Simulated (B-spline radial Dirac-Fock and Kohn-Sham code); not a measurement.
## Pa⁶⁺: eigenvalues, ΔSCF and the reference

System: the Pa⁶⁺ ion, configuration 1s2 2s2 2p6 3s2 3p6 3d10 4s2 4p6 4d10 4f14 5s2 5p6 5d10 6s2 6p5.

The density-functional columns are spherical, spin-unpolarised Dirac-Kohn-Sham results without Breit or QED terms: −ε is minus the orbital energy of the initial state and ΔSCF the difference of two total energies. The reference in the last column comes from Dirac-Fock (average of configuration) total-energy differences with a finite nucleus, the Breit interaction including its frequency dependence, and self-energy and vacuum-polarisation corrections. All numbers are from an atomic code on a B-spline grid, in eV; a selection of levels is shown. The Kohn-Sham columns are given as differences from the reference. For the 1s level of heavy atoms much of the gap between ΔSCF and the reference is the Breit and QED part, -708.1 eV here; for other levels the error of the functional can be larger.

```
level  PBE −ε − DF  PBE ΔSCF − DF  LDA −ε − DF  LDA ΔSCF − DF  Dirac-Fock
   1s        +26.1         +788.7        -56.9         +702.8    112673.8
   2s       -174.7          -26.5       -188.1          -39.5     21195.0
2p1/2       -110.0          +83.5       -116.6          +77.0     20393.8
2p3/2       -152.4           -0.6       -155.3           -3.3     16811.3
   3s       -114.1          -66.7       -117.7          -70.1      5453.6
3p1/2        -92.0          -40.7        -93.5          -42.1      5092.4
3p3/2        -94.3          -49.8        -94.8          -50.1      4262.1
3d3/2        -70.4          -17.1        -70.2          -16.8      3691.7
3d5/2        -73.3          -22.2        -73.0          -21.9      3524.6
   4s        -69.5          -46.3        -71.2          -48.0      1472.8
4p1/2        -59.9          -36.6        -60.8          -37.4      1310.1
4p3/2        -58.7          -37.2        -59.5          -38.0      1092.9
4d3/2        -44.6          -23.1        -44.7          -23.1       832.5
4d5/2        -44.4          -23.4        -44.6          -23.5       792.4
4f5/2        -23.7           -2.0        -23.3           -1.5       448.3
4f7/2        -24.1           -2.6        -23.6           -2.1       438.3
   5s        -28.6          -15.5        -28.4          -15.3       392.2
5p1/2        -22.7          -10.0        -22.4           -9.6       327.2
5d3/2        -11.0           -0.1        -10.8           +0.1       177.5
5d5/2        -11.0           -0.3        -10.8           -0.2       169.9
   6s         -8.8           -1.3         -8.4           -0.9       117.9
   6p         -5.4           +1.2         -5.1           +1.5       88.90
```

Values without a named source are computed, but for edge energies of neutral atoms, which are taken from tables.

Cost: one of the runs behind this took 14 s (wall time) on one thread of Arm Neoverse V1. The host was shared, so the time is rough.
